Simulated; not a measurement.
The numbers below are computed, except where a source is named.
Task: Spin polarisation of the 4f7 shell in the gadolinium ion Gd+. Start: [Xe] 4f(up 3.5, down 3.5) 5d(up 0.5, down 0.5) 6s(up 0.5, down 0.5); electrons of 4f are moved from spin down to spin up, other shells keep equal spins. Level of theory: non-relativistic Kohn-Sham, TPSS, spin-polarised, spherical densities, point nucleus; meta-GGA in the generalised Kohn-Sham scheme (a radial shooting solver on a logarithmic mesh with Libxc functionals). Estimate the energy gained and the exchange splitting at a moment of 7 Bohr magnetons.

Result: At moment 7 the spin-polarisation energy is -10.489 eV and the 4f exchange splitting 6.000 eV, that is 0.857 eV per Bohr magneton; E = -I m^2/4 would give I = 0.856 eV.

Time and hardware: two timed runs behind this took 0.25 s of wall time each, on one thread (processor not recorded).
